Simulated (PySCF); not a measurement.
C₁₀H₉B, SMILES `c1cc(ccc2cccc1-2)B`, neutral singlet in the gas phase. 

Cartesian coordinates (Å):
```xyz
20

B      3.5408     0.1390    -0.1419
C      1.9927     0.0782    -0.0801
C      1.3116     1.3142    -0.0560
C     -0.0540     1.5904    -0.0018
C     -1.1272     0.7060     0.0434
C     -2.4836     1.0548     0.0970
C     -3.2410    -0.1272     0.1302
C     -2.3932    -1.2462     0.0989
C     -1.0683    -0.7922     0.0446
C      0.0710    -1.5897     0.0009
C      1.4106    -1.2073    -0.0537
H      4.1085     1.2067    -0.1678
H      4.1905    -0.8808    -0.1646
H      1.9597     2.1950    -0.0842
H     -0.3261     2.6516     0.0065
H     -2.8709     2.0730     0.1101
H     -4.3308    -0.1700     0.1741
H     -2.6994    -2.2917     0.1137
H     -0.1170    -2.6690     0.0110
H      2.1259    -2.0346    -0.0802
```
Charge 0, multiplicity 1.

All levels are single points at this geometry (PBE0-D3(BJ)/def2-SVP); Pople sets use spherical d functions. Orbital energies aren't observables, and empty levels follow the basis.

PBE0-D3(BJ)/def2-TZVP in PySCF gives gap (eV) = 2.97.

Estimate the gap (eV) from each of these levels: B3LYP/6-311+G** in PySCF; BP86/6-31G* in PySCF; SVWN5/6-31G* in PySCF; HF/6-31G* in PySCF; HF/STO-3G in PySCF.


```tsv
level	gap (eV)
B3LYP/6-311+G** in PySCF	2.67
BP86/6-31G* in PySCF	1.51
SVWN5/6-31G* in PySCF	1.47
HF/6-31G* in PySCF	7.54
HF/STO-3G in PySCF	8.30
```
